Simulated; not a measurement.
The polonium ion Po2+, configuration [Hg] 6p2.

Method: scalar-relativistic Kohn-Sham, PBEsol, spin-polarised, spherical densities, finite nucleus; open shells are filled with parallel spins first (spin-orbit coupling, left out, can overturn this in heavy ions); Fermi nuclear charge, rms radius 5.5628 fm; computed with a radial shooting solver on a logarithmic mesh with Libxc functionals.

Energy parts (hartree):
part                       energy
total                 -22178.6995
kinetic                25224.4041
electron-nucleus      -55438.6160
Hartree                 8431.9144
exchange-correlation    -396.4020

Orbitals (lengths in bohr, moments of r in powers of bohr; <r^-3> diverges for s and p1/2; r(max) is where P^2 peaks):
\begin{tabular}{lrrrr}
orbital & occ. & eigenvalue (hartree) & <r^-3> & r(max) \\ \hline
1s up & 1 & -3424.949 & - & 0.009484 \\
1s down & 1 & -3424.947 & - & 0.009484 \\
2s up & 1 & -618.7744 & - & 0.05527 \\
2s down & 1 & -618.7738 & - & 0.05527 \\
2p up & 3 & -528.2249 & 32550 & 0.04623 \\
2p down & 3 & -528.2239 & 32550 & 0.04623 \\
3s up & 1 & -150.6880 & - & 0.1559 \\
3s down & 1 & -150.6871 & - & 0.1559 \\
3p up & 3 & -124.8954 & 7621 & 0.1565 \\
3p down & 3 & -124.8944 & 7621 & 0.1565 \\
3d up & 5 & -99.31449 & 911.1 & 0.1275 \\
3d down & 5 & -99.31362 & 911.1 & 0.1275 \\
4s up & 1 & -35.54800 & - & 0.3497 \\
4s down & 1 & -35.54659 & - & 0.3497 \\
4p up & 3 & -27.09387 & 1901 & 0.3697 \\
4p down & 3 & -27.09236 & 1901 & 0.3697 \\
4d up & 5 & -17.53598 & 202.3 & 0.3749 \\
4d down & 5 & -17.53428 & 202.4 & 0.3749 \\
4f up & 7 & -7.04127 & 42.13 & 0.3344 \\
4f down & 7 & -7.03936 & 42.13 & 0.3344 \\
5s up & 1 & -6.98737 & - & 0.7528 \\
5s down & 1 & -6.98344 & - & 0.7529 \\
5p up & 3 & -4.57622 & 376.1 & 0.8391 \\
5p down & 3 & -4.57211 & 376.3 & 0.8392 \\
5d up & 5 & -1.89482 & 27.59 & 0.9975 \\
5d down & 5 & -1.88362 & 27.90 & 0.9966 \\
6s up & 1 & -1.27330 & - & 1.768 \\
6s down & 1 & -1.21972 & - & 1.748 \\
6p up & 2 & -0.80571 & 44.42 & 2.175 \\
6p down & 0 & -0.74188 & 45.18 & 2.155 \\
\end{tabular}

The highest occupied level is 6p up at -21.924 eV. The electron density at the nucleus is 3.483e+06 e/bohr^3 (large components only).

Run on one thread of a shared host, so times are rough (Arm Neoverse V2): 0.3 s of CPU time, 0.3 s wall, 15 iterations on 2299 mesh points.
